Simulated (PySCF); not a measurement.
Isomers of C5H10N2OSi, mass 142.056 u with the commonest isotopes. Computed with PBE0/pcSseg-1 in PySCF (dipole) on a GFN2-xTB geometry, gas phase. One conformer each, none proved a minimum here; rigid rotors.

**Question.** Order these by out-of-plane moment Σ m c² = (Ia + Ib − Ic)/2, smallest first.
A. `[H]/[N:1]=[CH:2]\[C@@H:3]([NH:4][CH:5]=[O:6])[C@@H:7]1[CH2:8][SiH2:9]1` with N1–C2–C3–N4 9°, C2–C3–N4–C5 -123°, C3–N4–C5–O6 5°, C2–C3–C7–C8 166°
B. `[NH2:1][SiH:2]([NH2:3])[CH2:4][c:5]1[cH:6][cH:7][cH:8][o:9]1` with H–N1–Si2–N3 176° and -51°, N1–Si2–N3–H -167° and -34°, N1–Si2–C4–C5 173°, Si2–C4–C5–C6 108°
C. `[CH3:1][NH:2][SiH2:3]/[CH:4]=[C:5](/[C:6]#[N:7])[O:8][CH3:9]` with C1–N2–Si3–C4 -178°, N2–Si3–C4–C5 178°, C4–C5–O8–C9 -178°
D. `[CH3:1][N:2]([CH:3]=[O:4])[C@@H:5]1[CH:6]=[N:7][SiH2:8][CH2:9]1` with C1–N2–C3–O4 -178°, C1–N2–C5–C6 51°
E. `[CH2:1]=[N:2]/[CH:3]=[N:4]\[SiH2:5][C:6](=[CH2:7])[O:8][CH3:9]` with C1–N2–C3–N4 66°, C3–N4–Si5–C6 -117°, N4–Si5–C6–C7 7°, Si5–C6–O8–C9 179°
F. `[CH3:1][O:2]/[C:3]([C:4]#[N:5])=[CH:6]/[Si@@H:7]([CH3:8])[NH2:9]` with C1–O2–C3–C4 0°, C3–C6–Si7–C8 -174°, C6–Si7–N9–H 58° and -164°
G. `[CH3:1][CH2:2][N:3]([SiH2:4][C:5]#[N:6])[C:7]([CH3:8])=[O:9]` with C1–C2–N3–Si4 83°, C2–N3–Si4–C5 -108°, C2–N3–C7–C8 -5°

**Answer.** C (6.44 u·Å²), F (26.24 u·Å²), B (32.66 u·Å²), A (47.35 u·Å²), D (72.13 u·Å²), E (78.70 u·Å²), G (91.73 u·Å²).

**Question.** Order these by rotational constant A, smallest first.
A. `[CH3:1][CH2:2][N:3]([SiH2:4][C:5]#[N:6])[C:7]([CH3:8])=[O:9]` with C1–C2–N3–Si4 83°, C2–N3–Si4–C5 -108°, C2–N3–C7–C8 -5°
B. `[CH2:1]=[N:2]/[CH:3]=[N:4]\[SiH2:5][C:6](=[CH2:7])[O:8][CH3:9]` with C1–N2–C3–N4 66°, C3–N4–Si5–C6 -117°, N4–Si5–C6–C7 7°, Si5–C6–O8–C9 179°
C. `[CH3:1][NH:2][SiH2:3]/[CH:4]=[C:5](/[C:6]#[N:7])[O:8][CH3:9]` with C1–N2–Si3–C4 -178°, N2–Si3–C4–C5 178°, C4–C5–O8–C9 -178°
D. `[CH3:1][O:2]/[C:3]([C:4]#[N:5])=[CH:6]/[Si@@H:7]([CH3:8])[NH2:9]` with C1–O2–C3–C4 0°, C3–C6–Si7–C8 -174°, C6–Si7–N9–H 58° and -164°
E. `[NH2:1][SiH:2]([NH2:3])[CH2:4][c:5]1[cH:6][cH:7][cH:8][o:9]1` with H–N1–Si2–N3 176° and -51°, N1–Si2–N3–H -167° and -34°, N1–Si2–C4–C5 173°, Si2–C4–C5–C6 108°
F. `[CH3:1][N:2]([CH:3]=[O:4])[C@@H:5]1[CH:6]=[N:7][SiH2:8][CH2:9]1` with C1–N2–C3–O4 -178°, C1–N2–C5–C6 51°

**Answer.** A (1739 MHz), D (2608 MHz), F (2923 MHz), B (3153 MHz), C (3226 MHz), E (3379 MHz).

**Question.** Order these by radius of gyration √(Σ m r²/M), smallest first.
A. `[CH3:1][N:2]([CH:3]=[O:4])[C@@H:5]1[CH:6]=[N:7][SiH2:8][CH2:9]1` with C1–N2–C3–O4 -178°, C1–N2–C5–C6 51°
B. `[CH3:1][O:2]/[C:3]([C:4]#[N:5])=[CH:6]/[Si@@H:7]([CH3:8])[NH2:9]` with C1–O2–C3–C4 0°, C3–C6–Si7–C8 -174°, C6–Si7–N9–H 58° and -164°
C. `[CH2:1]=[N:2]/[CH:3]=[N:4]\[SiH2:5][C:6](=[CH2:7])[O:8][CH3:9]` with C1–N2–C3–N4 66°, C3–N4–Si5–C6 -117°, N4–Si5–C6–C7 7°, Si5–C6–O8–C9 179°
D. `[CH3:1][NH:2][SiH2:3]/[CH:4]=[C:5](/[C:6]#[N:7])[O:8][CH3:9]` with C1–N2–Si3–C4 -178°, N2–Si3–C4–C5 178°, C4–C5–O8–C9 -178°
E. `[NH2:1][SiH:2]([NH2:3])[CH2:4][c:5]1[cH:6][cH:7][cH:8][o:9]1` with H–N1–Si2–N3 176° and -51°, N1–Si2–N3–H -167° and -34°, N1–Si2–C4–C5 173°, Si2–C4–C5–C6 108°
F. `[CH3:1][CH2:2][N:3]([SiH2:4][C:5]#[N:6])[C:7]([CH3:8])=[O:9]` with C1–C2–N3–Si4 83°, C2–N3–Si4–C5 -108°, C2–N3–C7–C8 -5°

**Answer.** F (2.146 Å), A (2.201 Å), E (2.308 Å), B (2.394 Å), C (2.493 Å), D (2.648 Å).

```
                             SMILES  point group  Ia (u·Å²)  Ib (u·Å²)  Ic (u·Å²)      κ  μa (D)  μb (D)  μc (D)
                  N[SiH](N)Cc1ccco1           C1     149.56     639.84     724.08  -0.93    0.58    0.60    0.24
               CN[SiH2]/C=C(/C#N)OC            –     156.65     845.55     989.32  -0.94    1.75    1.69    0.52
            CO/C(C#N)=C/[Si@@H](C)N           C1     193.79     646.39     787.69  -0.86    0.23    1.23    0.46
               CCN([SiH2]C#N)C(C)=O           C1     290.59     455.10     562.22  -0.50    5.85    1.69    1.96
          CN(C=O)[C@@H]1C=N[SiH2]C1           C1     172.92     587.12     615.79  -0.96    0.70    2.07    2.30
              C=N/C=N\[SiH2]C(=C)OC           C1     160.29     801.53     804.42  -1.00    0.11    2.27    2.01
[H]/N=C\[C@@H](NC=O)[C@@H]1C[SiH2]1           C1     288.94     505.31     699.55  -0.46    1.97    0.31    3.04
```

Timing: 7 timed runs behind this (PBE0/pcSseg-1 NMR shielding; inputs of 19 atoms) took 31 to 93 s of wall time each (median 65 s), on one thread of various Arm Neoverse processors. The hosts were shared with other jobs.
